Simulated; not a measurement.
Au(CO)Br (AuCBrO), relaxed as a singlet with RKS r2SCAN-D4/def2-SVP, starting from the GFN2-xTB geometry. Force threshold 0.02 eV/Å.

In the def2 sets Au takes a core potential; there is no spin–orbit coupling.

Start:

Cartesian coordinates in Å:
```
Au 0.5012 0.2983 -0.2563
C -0.9882 -0.5184 0.4889
O -1.8741 -1.0559 0.9441
Br 2.3611 1.2760 -1.1767
```

```json
{"step": "1", "energy (eV)": "-76814.6102", "largest force component (eV/Å)": "1.476", "SCF passes": "27"}
{"step": "2", "energy (eV)": "-76814.6863", "largest force component (eV/Å)": "0.552", "SCF passes": "33"}
{"step": "3", "energy (eV)": "-76814.6930", "largest force component (eV/Å)": "0.131", "SCF passes": "29"}
{"step": "4", "energy (eV)": "-76814.6936", "largest force component (eV/Å)": "0.206", "SCF passes": "31"}
{"step": "5", "energy (eV)": "-76814.6938", "largest force component (eV/Å)": "0.014", "SCF passes": "31"}
```

Force components are those of the run's own axes.

End:

Cartesian coordinates in Å:
```
Au 0.514 0.282 -0.257
C -1.009 -0.553 0.505
O -1.925 -1.055 0.963
Br 2.420 1.326 -1.211
```

By distances, no bond broke or formed. The bond that changes most is Au1–Br4, from 2.29 to 2.37 Å (atoms count from 1).

No frequencies were taken in this run, so the end may be a saddle point.

Hardware: 4 threads of Arm Neoverse N1 on a shared host. Wall time 17 s.
